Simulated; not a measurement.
Family: bare boron clusters. All species are isolated molecules in the gas phase. Each species was relaxed from one start; no search for lower structures was made at this level. Multiplicities of some members were assumed. Strings in code marks are SMILES.

Level of theory: CAM-B3LYP-D3(BJ)/def2-SVPD // PBE0-D3(BJ)/def2-SVP.

```
species                            LUMO (eV)  HOMO–LUMO gap (eV)  dipole moment (D)
---------------------------------  ---------  ------------------  -----------------
B7+ (capped hexagon)                   -8.45                5.89                  –
B8 wheel                                   –                   –               0.00
B9- wheel                                  –                   –                  –
B19- (B6 wheel inside B13)                 –                   –                  –
B24 double ring                        -3.27                3.53               0.00
B36 (hexagon with a central hole)      -3.04                3.73               2.12
```
